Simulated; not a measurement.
The numbers below are computed, except where a source is named.
Species: the manganese ion Mn2+. Configuration: [Ar] 3d5. Level of theory: scalar-relativistic Kohn-Sham, BLYP, spin-polarised, spherical densities, finite nucleus; open shells are filled with parallel spins first; Fermi nuclear charge, rms radius 3.7057 fm (a radial shooting solver on a logarithmic mesh with Libxc functionals).

Normalised radial functions P(r) = r R(r), r in bohr:

```
   r/bohr * 4s up (the largest magnitude, 0.713, reaches the edge; | marks zero)
 0.006598                             | *
 0.008591                             |  *
  0.01119                             |  *
  0.01457                             |   *
  0.01897                             |   *
   0.0247                             |   *
  0.03216                             |    *
  0.04188                             |   *
  0.05453                             |  *
    0.071                             |*
  0.09246                           * |
   0.1204                        *    |
   0.1568                      *      |
   0.2041                     *       |
   0.2658                        *    |
   0.3461                             |*
   0.4507                             |       *
   0.5868                             |            *
   0.7641                             |          *
    0.995                             | *
    1.296                  *          |
    1.687       *                     |
    2.197  *                          |
     2.86      *                      |
    3.725              *              |
     4.85                       *     |
    6.315                           * |
    8.223                             *
```

4s up (empty): eigenvalue -19.977 eV, 3 radial nodes at r = 0.0792, 0.334, 1.04 bohr, <r> = 2.54 bohr, 90 % of the charge inside 3.73 bohr.

The calculation behind this took 0.18 s (wall time) on one thread (processor not recorded).
